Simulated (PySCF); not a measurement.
Input for PySCF (`frozen=5` leaves the four C 1s orbitals and also the lowest valence orbital uncorrelated, one more than the usual frozen core):
```python
from pyscf import gto, scf, cc

mol = gto.M(
    atom='''
C    -0.02533349   -0.75783853    0.94342053
C    -0.00802865    0.60486190    0.84022569
C     0.00230685   -0.80474510   -0.64553953
C     0.01991368    0.73726238   -0.65092230
H    -0.01158461    1.42895093    1.56860418
H    -0.88380700   -1.24413323   -1.13304446
H     0.89493994   -1.26433309   -1.10150643
H     0.92355016    1.19102984   -1.11280146
H    -0.85624889    1.21124164   -1.14435815
''',
    basis='3-21g',
    charge=-1,
    verbose=4,
)

mf = scf.RHF(mol)
mf.kernel()

mycc = cc.CCSD(mf, frozen=5)
mycc.kernel()
et = mycc.ccsd_t()
print('E(CCSD(T)) = %.10f' % (mycc.e_tot + et))
```

Problem. What T1 diagnostic does CCSD(T)/3-21G (PySCF) give?

Solution. 0.013

Problem. Estimate the coupled-cluster correlation energy (without the perturbative part) that CCSD(T)/3-21G returns for this input.

Solution. -0.3464 Eh

Problem. Give the SCF-reference Mulliken (on the basis functions themselves) charges in atom order at the level CCSD(T)/3-21G.

Solution. C1 -0.15, C2 -0.47, C3 -0.51, C4 -0.37, H5 0.06, H6 0.12, H7 0.12, H8 0.10, H9 0.10

Problem. What is the computed number of basis functions (CCSD(T)/3-21G)?

Solution. 46

Problem. What nuclear repulsion energy does CCSD(T)/3-21G give?

Solution. 104.7868 Eh
